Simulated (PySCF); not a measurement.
PySCF input file for Ga2(mu-OMe)2(Cl)4 (C2H6Cl4Ga2O2), SMILES C[O][Ga]([Cl])[Cl].C[O][Ga]([Cl])[Cl] (of the two monomers; the molecule is their bridged dimer), neutral, multiplicity 1, PBE/def2-SVP. The structure is a stationary point at r2SCAN-D4/def2-SVP. The isomer is the one that the SMILES or the coordinates give; other isomers of the formula were not compared. The values are those of a single conformer.

```python
import numpy as np
from pyscf import gto, scf, dft, lo
from pyscf.data import radii
from pyscf.prop.polarizability import rks as pol

mol = gto.M(
    atom='''
    Ga   -0.00000000    0.00000000    1.45789099
    Ga    0.00000000   -0.00000000   -1.45789099
    O    -1.12282910    0.52787846    0.00000000
    C    -2.07666991    1.59797350   -0.00000000
    H    -1.92580928    2.22180168    0.89373344
    H    -3.09516470    1.18195655   -0.00000000
    H    -1.92580928    2.22180168   -0.89373344
    Cl    0.61998561    1.74901601    2.52675049
    Cl   -0.61998561   -1.74901602    2.52675048
    O     1.12282910   -0.52787846   -0.00000000
    C     2.07666991   -1.59797350    0.00000000
    H     1.92580928   -2.22180168   -0.89373344
    H     1.92580928   -2.22180168    0.89373344
    H     3.09516470   -1.18195655    0.00000000
    Cl    0.61998561    1.74901602   -2.52675048
    Cl   -0.61998561   -1.74901601   -2.52675049
    ''',
    basis='def2-SVP',
    charge=0,
    spin=0,
    symmetry=True,
    max_memory=1600,
    verbose=4,
)
mf = dft.RKS(mol, xc='pbe').density_fit(auxbasis='def2-universal-jkfit')
mf.grids.level = 3
mf.conv_tol = 1e-10
mf.max_cycle = 100
mf.kernel()
mf.analyze()

dm = mf.make_rdm1()
dma, dmb = (dm[0], dm[1]) if dm.ndim == 3 else (dm / 2, dm / 2)
S, Zs, sl = mol.intor('int1e_ovlp'), mol.atom_charges(), mol.aoslice_by_atom()[:, 2:]
def atom_sum(d, blocks=sl):
    return np.array([d[p0:p1].sum() for p0, p1 in blocks])
pop = {'Mulliken': (atom_sum(np.diag(dma @ S)), atom_sum(np.diag(dmb @ S)))}
for name, c in (('lowdin', lo.orth_ao(mol, 'lowdin', pre_orth_ao=None)), ('meta_lowdin', lo.orth_ao(mol, 'meta_lowdin'))):
    c = S @ c
    pop[name] = (atom_sum(np.diag(c.T @ dma @ c)), atom_sum(np.diag(c.T @ dmb @ c)))
orbo = mf.mo_coeff[:, mf.mo_occ > 0]
c = S @ lo.vec_lowdin(lo.iao.iao(mol, orbo), S)
ref = lo.iao.reference_mol(mol).aoslice_by_atom()[:, 2:]
pop['IAO'] = (atom_sum(np.diag(c.T @ dma @ c), ref), atom_sum(np.diag(c.T @ dmb @ c), ref))
for name, (a, b) in pop.items():
    print(name, 'charges', (Zs - a - b).round(4), 'spin', (a - b).round(4))
PS, RS = (dma + dmb) @ S, (dma - dmb) @ S
mayer = np.array([[(PS[a:b, c:d] * PS[c:d, a:b].T + RS[a:b, c:d] * RS[c:d, a:b].T).sum() for c, d in sl] for a, b in sl])
c = S @ lo.orth_ao(mol, 'lowdin', pre_orth_ao=None)
wa, wb = c.T @ dma @ c, c.T @ dmb @ c
wiberg = np.array([[2 * (wa[a:b, e:f]**2 + wb[a:b, e:f]**2).sum() for e, f in sl] for a, b in sl])
for i in range(mol.natm):
    for j in range(i):
        if max(mayer[i, j], wiberg[i, j]) > 0.1:
            print(f'bond order {mol.atom_symbol(j)}{j + 1}-{mol.atom_symbol(i)}{i + 1}: Mayer {mayer[i, j]:.3f}, Wiberg (Lowdin) {wiberg[i, j]:.3f}')
# multipoles about the centre of nuclear charge
Zn = np.array([gto.charge(mol.atom_pure_symbol(i)) for i in range(mol.natm)])
O = Zn @ mol.atom_coords() / Zn.sum()
R = mol.atom_coords() - O
with mol.with_common_orig(O):
    r, rr = mol.intor('int1e_r'), mol.intor('int1e_rr').reshape(3, 3, mol.nao, mol.nao)
dip = (Zs @ R - np.einsum('xij,ij->x', r, dma + dmb)) * 2.541746473
q2 = np.einsum('a,ax,ay->xy', Zs, R, R) - np.einsum('xyij,ij->xy', rr, dma + dmb)
quad = (1.5 * q2 - 0.5 * np.trace(q2) * np.eye(3)) * 1.3450342
print('dipole / D', dip.round(4), 'traceless quadrupole (Buckingham) / D A', quad.round(4))
# charges fitted to the electrostatic potential on shells of 1.4 to 2.0 van der Waals radii
rv = radii.VDW[Zn]
leb = dft.LebedevGrid.MakeAngularGrid(50)[:, :3]
pts = np.vstack([p for s in (1.4, 1.6, 1.8, 2.0) for i in range(mol.natm) for p in [mol.atom_coord(i) + s * rv[i] * leb]
                 for p in [p[(np.linalg.norm(p[:, None] - mol.atom_coords(), axis=2) >= s * rv - 1e-6).all(1)]]])
A = 1 / np.linalg.norm(pts[:, None] - mol.atom_coords(), axis=2)
V = A @ Zs - np.hstack([np.einsum('gij,ij->g', mol.intor('int1e_grids', grids=p), dma + dmb) for p in np.array_split(pts, 40)])
n = mol.natm
esp = np.linalg.solve(np.block([[A.T @ A, np.ones((n, 1))], [np.ones((1, n)), np.zeros((1, 1))]]), np.r_[A.T @ V, mol.charge])[:n]
print('ESP charges', esp.round(4))
p = pol.Polarizability(mf)
p.max_cycle_cphf = 60
try:
    alpha = p.polarizability()
except RuntimeError as err:
    print('polarisability failed:', err)
```

It prints:

```
PySCF version 2.14.0

[INPUT] verbose = 4
[INPUT] num. atoms = 16
[INPUT] num. electrons = 164
[INPUT] charge = 0
[INPUT] spin (= nelec alpha-beta = 2S) = 0
[INPUT] symmetry True subgroup None
[INPUT] Mole.unit = angstrom
[INPUT] Symbol           X                Y                Z      unit          X                Y                Z       unit  Magmom
[INPUT]  1 Ga     0.000000000000   0.000000000000   1.457890990000 AA    0.000000000000   0.000000000000   2.755014690571 Bohr   0.0
[INPUT]  2 Ga     0.000000000000   0.000000000000  -1.457890990000 AA    0.000000000000   0.000000000000  -2.755014690571 Bohr   0.0
[INPUT]  3 O     -1.122829100000   0.527878460000   0.000000000000 AA   -2.121839483692   0.997545716457   0.000000000000 Bohr   0.0
[INPUT]  4 C     -2.076669910000   1.597973500000   0.000000000000 AA   -3.924337381025   3.019732269313   0.000000000000 Bohr   0.0
[INPUT]  5 H     -1.925809280000   2.221801680000   0.893733440000 AA   -3.639252107346   4.198596678299   1.688911429965 Bohr   0.0
[INPUT]  6 H     -3.095164700000   1.181956550000   0.000000000000 AA   -5.849013593422   2.233574170636   0.000000000000 Bohr   0.0
[INPUT]  7 H     -1.925809280000   2.221801680000  -0.893733440000 AA   -3.639252107346   4.198596678299  -1.688911429965 Bohr   0.0
[INPUT]  8 Cl     0.619985610000   1.749016010000   2.526750490000 AA    1.171603004071   3.305161246380   4.774866411211 Bohr   0.0
[INPUT]  9 Cl    -0.619985610000  -1.749016020000   2.526750480000 AA   -1.171603004071  -3.305161265277   4.774866392313 Bohr   0.0
[INPUT] 10 O      1.122829100000  -0.527878460000   0.000000000000 AA    2.121839483692  -0.997545716457   0.000000000000 Bohr   0.0
[INPUT] 11 C      2.076669910000  -1.597973500000   0.000000000000 AA    3.924337381025  -3.019732269313   0.000000000000 Bohr   0.0
[INPUT] 12 H      1.925809280000  -2.221801680000  -0.893733440000 AA    3.639252107346  -4.198596678299  -1.688911429965 Bohr   0.0
[INPUT] 13 H      1.925809280000  -2.221801680000   0.893733440000 AA    3.639252107346  -4.198596678299   1.688911429965 Bohr   0.0
[INPUT] 14 H      3.095164700000  -1.181956550000   0.000000000000 AA    5.849013593422  -2.233574170636   0.000000000000 Bohr   0.0
[INPUT] 15 Cl     0.619985610000   1.749016020000  -2.526750480000 AA    1.171603004071   3.305161265277  -4.774866392313 Bohr   0.0
[INPUT] 16 Cl    -0.619985610000  -1.749016010000  -2.526750490000 AA   -1.171603004071  -3.305161246380  -4.774866411211 Bohr   0.0

nuclear repulsion = 2039.55212513744
point group symmetry = C2h
symmetry origin: [0. 0. 0.]
symmetry axis x: [ 1.00000000e+00  2.70912378e-09 -4.82301471e-10]
symmetry axis y: [ 2.70912378e-09 -1.00000000e+00 -8.71381754e-10]
symmetry axis z: [ 4.82301474e-10 -8.71381535e-10  1.00000000e+00]
num. orbitals of irrep Ag = 65
num. orbitals of irrep Bg = 46
num. orbitals of irrep Au = 50
num. orbitals of irrep Bu = 61
number of shells = 98
number of NR pGTOs = 430
number of NR cGTOs = 222
basis = def2-SVP
ecp = {}


******** <class 'pyscf.df.df_jk.DFSymAdaptedRKS'> ********
method = DFSymAdaptedRKS
initial guess = minao
damping factor = 0
level_shift factor = 0
DIIS = <class 'pyscf.scf.diis.CDIIS'>
diis_start_cycle = 1
diis_space = 8
diis_damp = 0
SCF conv_tol = 1e-10
SCF conv_tol_grad = None
SCF max_cycles = 100
direct_scf = False
XC library pyscf.dft.libxc version 7.1.2
    S. Lehtola, C. Steigemann, M. J. T. Oliveira, and M. A. L. Marques,  SoftwareX 7, 1–5 (2018)
XC functionals = pbe
    J. P. Perdew, K. Burke, and M. Ernzerhof,  Phys. Rev. Lett. 77, 3865 (1996)
    J. P. Perdew, K. Burke, and M. Ernzerhof,  Phys. Rev. Lett. 78, 1396 (1997)
    J. P. Perdew, K. Burke, and M. Ernzerhof,  Phys. Rev. Lett. 77, 3865 (1996)
    J. P. Perdew, K. Burke, and M. Ernzerhof,  Phys. Rev. Lett. 78, 1396 (1997)
radial grids:
    Treutler-Ahlrichs [JCP 102, 346 (1995); DOI:10.1063/1.469408] (M4) radial grids

becke partition: Becke, JCP 88, 2547 (1988); DOI:10.1063/1.454033
pruning grids: <function nwchem_prune>
grids dens level: 3
symmetrized grids: True
atomic radii adjust function: <function treutler_atomic_radii_adjust>
small_rho_cutoff = 0
Freeze 0 electrons in irreps []
    164 free electrons in irreps Ag Bg Au Bu
Set gradient conv threshold to 1e-05
Initial guess from minao.
tot grids = 232576
init E= -5917.92404861121
HOMO (Bg) = -0.345949552320477  LUMO (Ag) = -0.108387030988156  gap/eV = 6.46441
cycle= 1 E= -5917.94360693757  delta_E= -0.0196  |g|=  1.4  |ddm|= 4.53
HOMO (Ag) = -0.176012246275461  LUMO (Ag) = -0.0749303750644339  gap/eV = 2.75058
cycle= 2 E= -5917.06723402937  delta_E= 0.876  |g|= 2.63  |ddm|= 3.42
HOMO (Bg) = -0.262364111387903  LUMO (Ag) = -0.0757422076738159  gap/eV = 5.07824
cycle= 3 E= -5918.23645747057  delta_E= -1.17  |g|= 0.348  |ddm|= 2.38
HOMO (Bu) = -0.270541776517868  LUMO (Ag) = -0.0713115102431381  gap/eV = 5.42133
cycle= 4 E= -5918.25737442813  delta_E= -0.0209  |g|= 0.13  |ddm|= 0.411
[...]
pop of  2 O 2py           1.62483
pop of  2 O 2pz           1.63873
pop of  2 O 3px           0.00244
pop of  2 O 3py           0.00183
pop of  2 O 3pz           0.00100
pop of  2 O 3dxy          0.00093
pop of  2 O 3dyz          0.00024
pop of  2 O 3dz^2         0.00038
pop of  2 O 3dxz          0.00026
pop of  2 O 3dx2-y2       0.00038
pop of  3 C 1s            1.99981
pop of  3 C 2s            1.01126
pop of  3 C 3s            0.00478
pop of  3 C 2px           0.97027
pop of  3 C 2py           0.92185
pop of  3 C 2pz           1.15429
pop of  3 C 3px           0.00578
pop of  3 C 3py           0.00702
pop of  3 C 3pz           0.00426
pop of  3 C 3dxy          0.00209
pop of  3 C 3dyz          0.00143
pop of  3 C 3dz^2         0.00131
pop of  3 C 3dxz          0.00051
pop of  3 C 3dx2-y2       0.00161
pop of  4 H 1s            0.87285
pop of  4 H 2s            0.00938
pop of  4 H 2px           0.00015
pop of  4 H 2py           0.00052
pop of  4 H 2pz           0.00072
pop of  5 H 1s            0.87342
pop of  5 H 2s            0.00856
pop of  5 H 2px           0.00093
pop of  5 H 2py           0.00031
pop of  5 H 2pz           0.00005
pop of  6 H 1s            0.87285
pop of  6 H 2s            0.00938
pop of  6 H 2px           0.00015
pop of  6 H 2py           0.00052
pop of  6 H 2pz           0.00072
pop of  7 Cl 1s           1.99999
pop of  7 Cl 2s           1.99977
pop of  7 Cl 3s           1.84699
pop of  7 Cl 4s           0.00243
pop of  7 Cl 2px          1.99991
pop of  7 Cl 2py          1.99989
pop of  7 Cl 2pz          1.99991
pop of  7 Cl 3px          1.86541
pop of  7 Cl 3py          1.67574
pop of  7 Cl 3pz          1.83176
pop of  7 Cl 4px          0.00041
pop of  7 Cl 4py          0.00071
pop of  7 Cl 4pz          0.00049
pop of  7 Cl 3dxy         0.00165
pop of  7 Cl 3dyz         0.00307
pop of  7 Cl 3dz^2        0.00099
pop of  7 Cl 3dxz         0.00082
pop of  7 Cl 3dx2-y2      0.00202
pop of  8 Cl 1s           1.99999
pop of  8 Cl 2s           1.99977
pop of  8 Cl 3s           1.84699
pop of  8 Cl 4s           0.00243
pop of  8 Cl 2px          1.99991
pop of  8 Cl 2py          1.99989
pop of  8 Cl 2pz          1.99991
pop of  8 Cl 3px          1.86541
pop of  8 Cl 3py          1.67574
pop of  8 Cl 3pz          1.83176
pop of  8 Cl 4px          0.00041
pop of  8 Cl 4py          0.00071
pop of  8 Cl 4pz          0.00049
pop of  8 Cl 3dxy         0.00165
pop of  8 Cl 3dyz         0.00307
pop of  8 Cl 3dz^2        0.00099
pop of  8 Cl 3dxz         0.00082
pop of  8 Cl 3dx2-y2      0.00202
pop of  9 O 1s            1.99992
pop of  9 O 2s            1.57746
pop of  9 O 3s            0.00313
pop of  9 O 2px           1.61457
pop of  9 O 2py           1.62483
pop of  9 O 2pz           1.63873
pop of  9 O 3px           0.00244
pop of  9 O 3py           0.00183
pop of  9 O 3pz           0.00100
pop of  9 O 3dxy          0.00093
pop of  9 O 3dyz          0.00024
pop of  9 O 3dz^2         0.00038
pop of  9 O 3dxz          0.00026
pop of  9 O 3dx2-y2       0.00038
pop of  10 C 1s           1.99981
pop of  10 C 2s           1.01126
pop of  10 C 3s           0.00478
pop of  10 C 2px          0.97027
pop of  10 C 2py          0.92185
pop of  10 C 2pz          1.15429
pop of  10 C 3px          0.00578
pop of  10 C 3py          0.00702
pop of  10 C 3pz          0.00426
pop of  10 C 3dxy         0.00209
pop of  10 C 3dyz         0.00143
pop of  10 C 3dz^2        0.00131
pop of  10 C 3dxz         0.00051
pop of  10 C 3dx2-y2      0.00161
pop of  11 H 1s           0.87285
pop of  11 H 2s           0.00938
pop of  11 H 2px          0.00015
pop of  11 H 2py          0.00052
pop of  11 H 2pz          0.00072
pop of  12 H 1s           0.87285
pop of  12 H 2s           0.00938
pop of  12 H 2px          0.00015
pop of  12 H 2py          0.00052
pop of  12 H 2pz          0.00072
pop of  13 H 1s           0.87342
pop of  13 H 2s           0.00856
pop of  13 H 2px          0.00093
pop of  13 H 2py          0.00031
pop of  13 H 2pz          0.00005
pop of  14 Cl 1s          1.99999
pop of  14 Cl 2s          1.99977
pop of  14 Cl 3s          1.84699
pop of  14 Cl 4s          0.00243
pop of  14 Cl 2px         1.99991
pop of  14 Cl 2py         1.99989
pop of  14 Cl 2pz         1.99991
pop of  14 Cl 3px         1.86541
pop of  14 Cl 3py         1.67574
pop of  14 Cl 3pz         1.83176
pop of  14 Cl 4px         0.00041
pop of  14 Cl 4py         0.00071
pop of  14 Cl 4pz         0.00049
pop of  14 Cl 3dxy        0.00165
pop of  14 Cl 3dyz        0.00307
pop of  14 Cl 3dz^2       0.00099
pop of  14 Cl 3dxz        0.00082
pop of  14 Cl 3dx2-y2     0.00202
pop of  15 Cl 1s          1.99999
pop of  15 Cl 2s          1.99977
pop of  15 Cl 3s          1.84699
pop of  15 Cl 4s          0.00243
pop of  15 Cl 2px         1.99991
pop of  15 Cl 2py         1.99989
pop of  15 Cl 2pz         1.99991
pop of  15 Cl 3px         1.86541
pop of  15 Cl 3py         1.67574
pop of  15 Cl 3pz         1.83176
pop of  15 Cl 4px         0.00041
pop of  15 Cl 4py         0.00071
pop of  15 Cl 4pz         0.00049
pop of  15 Cl 3dxy        0.00165
pop of  15 Cl 3dyz        0.00307
pop of  15 Cl 3dz^2       0.00099
pop of  15 Cl 3dxz        0.00082
pop of  15 Cl 3dx2-y2     0.00202
 [note: PySCF takes these on meta-Lowdin orbitals]
 ** Mulliken atomic charges  **
charge of    0Ga =      0.66679
charge of    1Ga =      0.66679
charge of    2O =     -0.46612
charge of    3C =     -0.08627
charge of    4H =      0.11639
charge of    5H =      0.11672
charge of    6H =      0.11639
charge of    7Cl =     -0.23196
charge of    8Cl =     -0.23196
charge of    9O =     -0.46612
charge of   10C =     -0.08627
charge of   11H =      0.11639
charge of   12H =      0.11639
charge of   13H =      0.11672
charge of   14Cl =     -0.23196
charge of   15Cl =     -0.23196
Dipole moment(X, Y, Z, Debye):  0.00000,  0.00000,  0.00000
Mulliken charges [ 0.6166  0.6166 -0.5271  0.1468  0.0553  0.0588  0.0553 -0.2028 -0.2028
 -0.5271  0.1468  0.0553  0.0553  0.0588 -0.2028 -0.2028] spin [0. 0. 0. 0. 0. 0. 0. 0. 0. 0. 0. 0. 0. 0. 0. 0.]
lowdin charges [-0.238  -0.238  -0.097   0.0934  0.0317  0.0315  0.0317  0.0734  0.0734
 -0.097   0.0934  0.0317  0.0317  0.0315  0.0734  0.0734] spin [0. 0. 0. 0. 0. 0. 0. 0. 0. 0. 0. 0. 0. 0. 0. 0.]
meta_lowdin charges [ 0.6668  0.6668 -0.4661 -0.0863  0.1164  0.1167  0.1164 -0.232  -0.232
 -0.4661 -0.0863  0.1164  0.1164  0.1167 -0.232  -0.232 ] spin [0. 0. 0. 0. 0. 0. 0. 0. 0. 0. 0. 0. 0. 0. 0. 0.]
IAO charges [ 0.7968  0.7968 -0.511  -0.1966  0.152   0.1522  0.152  -0.2727 -0.2727
 -0.511  -0.1966  0.152   0.152   0.1522 -0.2727 -0.2727] spin [0. 0. 0. 0. 0. 0. 0. 0. 0. 0. 0. 0. 0. 0. 0. 0.]
bond order Ga1-Ga2: Mayer 0.050, Wiberg (Lowdin) 0.145
bond order Ga1-O3: Mayer 0.574, Wiberg (Lowdin) 0.808
bond order Ga2-O3: Mayer 0.574, Wiberg (Lowdin) 0.808
bond order O3-C4: Mayer 0.904, Wiberg (Lowdin) 1.078
bond order C4-H5: Mayer 0.958, Wiberg (Lowdin) 0.954
bond order C4-H6: Mayer 0.974, Wiberg (Lowdin) 0.968
bond order C4-H7: Mayer 0.958, Wiberg (Lowdin) 0.954
bond order Ga1-Cl8: Mayer 1.143, Wiberg (Lowdin) 1.540
bond order Ga1-Cl9: Mayer 1.143, Wiberg (Lowdin) 1.540
bond order Ga1-O10: Mayer 0.574, Wiberg (Lowdin) 0.808
bond order Ga2-O10: Mayer 0.574, Wiberg (Lowdin) 0.808
bond order O10-C11: Mayer 0.904, Wiberg (Lowdin) 1.078
bond order C11-H12: Mayer 0.958, Wiberg (Lowdin) 0.954
bond order C11-H13: Mayer 0.958, Wiberg (Lowdin) 0.954
bond order C11-H14: Mayer 0.974, Wiberg (Lowdin) 0.968
bond order Ga2-Cl15: Mayer 1.143, Wiberg (Lowdin) 1.540
bond order Ga2-Cl16: Mayer 1.143, Wiberg (Lowdin) 1.540
dipole / D [0. 0. 0.] traceless quadrupole (Buckingham) / D A [[ 15.9969 -15.2057  -0.    ]
 [-15.2057   0.7195  -0.    ]
 [ -0.      -0.     -16.7164]]
ESP charges [ 0.2564  0.2564 -0.1797  0.0527  0.0566  0.071   0.0566 -0.1568 -0.1568
 -0.1797  0.0527  0.0566  0.0566  0.071  -0.1568 -0.1568]
Isotropic polarizability 110.740826181
Polarizability anisotropy 22.0210115008
```

The calculation finished and met its thresholds.

Cost: about 2.8 core-minutes (a rough figure).
